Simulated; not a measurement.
# Reading a saddle point

A first-order saddle point of C2H8BFO, closed shell, PBE0-D4/def2-TZVP, with one imaginary mode of 868i cm⁻¹:

```json
{"atom": "B1", "x (Å)": "0.0954", "y (Å)": "-0.0040", "z (Å)": "0.1130"}
{"atom": "O2", "x (Å)": "1.6125", "y (Å)": "-0.1559", "z (Å)": "0.1996"}
{"atom": "C3", "x (Å)": "-0.6752", "y (Å)": "-1.2911", "z (Å)": "0.5728"}
{"atom": "C4", "x (Å)": "-0.4112", "y (Å)": "0.9318", "z (Å)": "-1.0474"}
{"atom": "H5", "x (Å)": "1.2920", "y (Å)": "0.5719", "z (Å)": "1.1530"}
{"atom": "F6", "x (Å)": "0.3015", "y (Å)": "0.9699", "z (Å)": "1.5157"}
{"atom": "H7", "x (Å)": "2.0561", "y (Å)": "0.3628", "z (Å)": "-0.4790"}
{"atom": "H8", "x (Å)": "-0.7012", "y (Å)": "-2.0212", "z (Å)": "-0.2433"}
{"atom": "H9", "x (Å)": "-1.7122", "y (Å)": "-1.0647", "z (Å)": "0.8331"}
{"atom": "H10", "x (Å)": "-0.2057", "y (Å)": "-1.7767", "z (Å)": "1.4319"}
{"atom": "H11", "x (Å)": "-0.3767", "y (Å)": "0.4008", "z (Å)": "-2.0050"}
{"atom": "H12", "x (Å)": "0.1761", "y (Å)": "1.8497", "z (Å)": "-1.1540"}
{"atom": "H13", "x (Å)": "-1.4513", "y (Å)": "1.2267", "z (Å)": "-0.8905"}
```

Program: an electronic-structure code. Basis: def2-TZVPP and def2-QZVPP. Cores are frozen in the correlated methods. Extrapolation: Hartree–Fock as exp(−7.88 √X), correlation as X^−2.97.

Which contacts change along the imaginary mode, and what lies on either side? (Judge from chemistry; the calculation decides.)

The calculation gives: The step is C₂H₇BO ([CH3][B]([CH3])[OH]) + HF → C₂H₆BF ([CH3][B]([CH3])[F]) + H₂O, with the molecules in contact on both sides. Shortening one way: B1–F6, O2–H5; lengthening the same way: B1–O2, H5–F6.
```json
{"pair": "B1–F6", "one side (Å)": "3.57", "saddle (Å)": "1.72", "other side (Å)": "1.38"}
{"pair": "O2–H5", "one side (Å)": "1.67", "saddle (Å)": "1.24", "other side (Å)": "0.96"}
{"pair": "B1–O2", "one side (Å)": "1.38", "saddle (Å)": "1.53", "other side (Å)": "1.88"}
{"pair": "H5–F6", "one side (Å)": "0.94", "saddle (Å)": "1.13", "other side (Å)": "2.57"}
```

Which side is lower, and how far does the saddle lie above each? (An estimate is asked for; the value comes from the calculation.)

The calculation gives: The side with B1–O2, H5–F6 short is lower by 2.34 kcal/mol; the saddle lies 23.27 kcal/mol above it and 20.93 kcal/mol above the other (CCSD(T) at an estimated basis limit (MP2 extrapolated from triple and quadruple zeta, plus CCSD(T) − MP2 in triple zeta); electronic energies).

No T1 diagnostic of these runs exceeds 0.012.

Steps of this kind, hydrogen fluoride cutting a network bond, underlie vapour etching and the fluorination step of atomic layer etching.

Labels in which every atom is bracketed show which atoms are joined, not bond orders.

For scale, one of the runs: CCSD(T)/def2-TZVPP, 267 basis functions, launched by `dft run in.yaml --threads 8 --pin off --events-out ev --progress --plain --max-ram 19148MiB`. Hardware: 8 CPU threads of an Arm Neoverse V1, shared host. Wall time 2.1 min; peak host memory 7.4 GiB.
